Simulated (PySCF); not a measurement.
Trends in electronic spectra. Method used: TDDFT wB97X-D/def2-SVPD, vertical, gas phase, core orbitals frozen in the response (PySCF). Geometries: GFN2-xTB; one conformer of each isolated species. Triplets are in the Tamm–Dancoff approximation.

Task: Rank by computed S1–T1 gap, highest first.
A. `COC(=O)OC1CC1`
B. `F[Si@@H](O[SiH3])[SiH2][SiH3]`
C. `F[SiH2][SiH2][SiH2]O[SiH3]`
D. `C1CCCOCC1`
E. `CO/C=C\C(C)C`

Result: E (2.03 eV), B (0.90 eV), C (0.66 eV), A (0.41 eV), D (0.11 eV).

```
                       SMILES  S1−T1 (eV)  S1 (eV)  T1 (eV)      S1 mainly      T1 mainly  f(S1)
                 CO/C=C\C(C)C        2.03     6.36     4.33      H→L (76%)    H→L+1 (86%)  0.040
F[Si@@H](O[SiH3])[SiH2][SiH3]        0.90     6.49     5.59      H→L (88%)      H→L (87%)  0.196
   F[SiH2][SiH2][SiH2]O[SiH3]        0.66     6.05     5.39      H→L (59%)      H→L (79%)  0.051
                COC(=O)OC1CC1        0.41     7.26     6.86  H-1→L+2 (71%)  H-1→L+2 (69%)  0.000
                    C1CCCOCC1        0.11     7.36     7.25      H→L (72%)      H→L (69%)  0.017
```

H and L stand for HOMO and LUMO. For `CO/C=C\C(C)C` the leading configurations of S1 and T1 differ. Singlets come from full response and triplets from the Tamm–Dancoff approximation.

Time and hardware: 5 timed runs behind this (TDDFT wB97X-D/def2-SVPD; inputs of 15 to 19 atoms) needed 51 to 91 s of wall time each (median 60 s), on one thread of Arm Neoverse N1 or Arm Neoverse V1 (where recorded). Some hosts were shared with other jobs, which can slow a run.
